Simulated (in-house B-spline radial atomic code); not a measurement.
Ionisation energies along the 3-electron series, configuration [He] 2s1, as differences of self-consistent energies. NIST's values go from ground level to ground level; the uncertainty of those that are theory runs from under 0.1 % in few-electron ions to several per cent in heavy many-electron ones. Computed with an all-electron radial atomic-structure program (B-spline basis): non-relativistic Hartree-Fock, average of the configuration, point nuclei.

This level leaves out relativity, spin-orbit splitting included, which matters for heavy ions.

| ion | configuration after | ionisation energy (eV) | IE/(q+1)² (eV) | -ε less Coulomb ΔSCF (eV) | tabulated value (eV) | tabulated kind | computed minus tabulated (eV) |
| --- | --- | --- | --- | --- | --- | --- | --- |
| Os73+ | 1s2 | 18830.6 | 3.4387 | 0.011281 | 20920.6 | tabulated theory | -2090 |
| Ir74+ | 1s2 | 19340.2 | 3.4383 | 0.011291 | 21556.6 | tabulated theory | -2216 |
| Pt75+ | 1s2 | 19856.6 | 3.4378 | 0.011302 | 22205.7 | tabulated theory | -2349 |
| Au76+ | 1s2 | 20379.8 | 3.4373 | 0.011312 | 22868.1 | tabulated theory | -2488 |
| Hg77+ | 1s2 | 20909.8 | 3.4368 | 0.011322 | 23544.1 | tabulated theory | -2634 |
| Tl78+ | 1s2 | 21446.6 | 3.4364 | 0.011331 | 24234.1 | tabulated theory | -2788 |
| Pb79+ | 1s2 | 21990.2 | 3.436 | 0.011341 | 24938.2 | tabulated theory | -2948 |
| Bi80+ | 1s2 | 22540.6 | 3.4355 | 0.01135 | 25656.9 | tabulated theory | -3116 |
| Po81+ | 1s2 | 23097.8 | 3.4351 | 0.011359 | 26390.4 | tabulated theory | -3293 |
| At82+ | 1s2 | 23661.8 | 3.4347 | 0.011368 | 27139 | tabulated theory | -3477 |
| Rn83+ | 1s2 | 24232.6 | 3.4343 | 0.011376 | 27903.1 | tabulated theory | -3670 |
| Fr84+ | 1s2 | 24810.3 | 3.4339 | 0.011385 | 28683.4 | tabulated theory | -3873 |
| Ra85+ | 1s2 | 25394.7 | 3.4336 | 0.011393 | 29479.8 | tabulated theory | -4085 |
| Ac86+ | 1s2 | 25985.9 | 3.4332 | 0.011401 | 30293.1 | tabulated theory | -4307 |
| Th87+ | 1s2 | 26583.9 | 3.4328 | 0.011409 | 31122.8 | tabulated theory | -4539 |
| Pa88+ | 1s2 | 27188.8 | 3.4325 | 0.011416 | 31971.6 | tabulated theory | -4783 |
| U89+ | 1s2 | 27800.4 | 3.4321 | 0.011424 | 32836.5 | tabulated theory | -5036 |
| Np90+ | 1s2 | 28418.8 | 3.4318 | 0.011431 | 33722.2 | tabulated theory | -5303 |
| Pu91+ | 1s2 | 29044.1 | 3.4315 | 0.011438 | 34625.8 | tabulated theory | -5582 |
| Am92+ | 1s2 | 29676.1 | 3.4312 | 0.011445 | 35549.4 | tabulated theory | -5873 |
| Cm93+ | 1s2 | 30315.0 | 3.4308 | 0.011452 | 36493 | tabulated theory | -6178 |
| Bk94+ | 1s2 | 30960.6 | 3.4305 | 0.011459 | 37457.6 | tabulated theory | -6497 |
| Cf95+ | 1s2 | 31613.1 | 3.4302 | 0.011465 | 38443.5 | tabulated theory | -6830 |

Run times: 46 timed runs behind this took 0.01 to 0.06 s of wall time each (median 0.02 s), on one thread (processor not recorded).
